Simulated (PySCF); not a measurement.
C4H6O (SMILES C#CCOC), singlet, at a GFN2-xTB geometry.

The PySCF input:
```python
from pyscf import gto, scf, ci

mol = gto.M(
    atom='''
C     2.468753    0.315524    0.600646
C     1.411226    0.208227    0.052147
C     0.118808    0.074725   -0.593388
O    -0.877480   -0.168890    0.379550
C    -2.154777   -0.308598   -0.177236
H     3.401404    0.411440    1.070899
H    -0.107134    1.002206   -1.149307
H     0.158859   -0.758345   -1.317755
H    -2.834892   -0.490716    0.652226
H    -2.463871    0.601550   -0.708738
H    -2.198590   -1.154284   -0.876735
''',
    basis='cc-pvdz',
    charge=0,
    spin=0,
    verbose=4,
    max_memory=1800,
)

mf = scf.RHF(mol)
mf.kernel()

myci = ci.CISD(mf, frozen=5)
myci.kernel()
print('E(CISD) = %.10f' % myci.e_tot)
```

**Question.** Estimate the total energy that CISD/cc-pVDZ (PySCF) returns for this input.

**Answer.** -230.380653 Ha

**Question.** Predict the SCF-reference HOMO energy from CISD/cc-pVDZ.

**Answer.** -10.48 eV

**Question.** What SCF-reference Mulliken (on the basis functions themselves) charges in atom order does CISD/cc-pVDZ give?

**Answer.** C1 -0.34, C2 0.11, C3 0.30, O4 -0.47, C5 0.18, H6 0.03, H7 0.05, H8 0.05, H9 0.05, H10 0.01, H11 0.01

**Question.** What SCF-reference dipole moment does CISD/cc-pVDZ give?

**Answer.** 1.67 D

**Question.** What is the computed number of basis functions (CISD/cc-pVDZ)?

**Answer.** 100
